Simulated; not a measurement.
The program was given this input:
Input:
```yaml
crystal:
  periodic: [false, false, false]
  atoms:
    - {symbol: I, position_ang: [0.00000000, 0.00000000, 0.00000000]}
basis:
  gaussian:
    orbitals: 3-21G.json
hamiltonian:
  xc: hf
total_charge: -1
```
The basis file holds 3-21G in the JSON format of the Basis Set Exchange.

What does this run give for the total energy, number of basis functions?


```yaml
total_energy: -6887.913023 Ha
number_of_basis_functions: 33
```

The energy is non-relativistic, so it leaves out a large relativistic lowering for an atom as heavy as iodine. The count is for Cartesian d functions, six per shell; spherical ones would give 31. 3-21G is small and has no diffuse functions, which anions need.
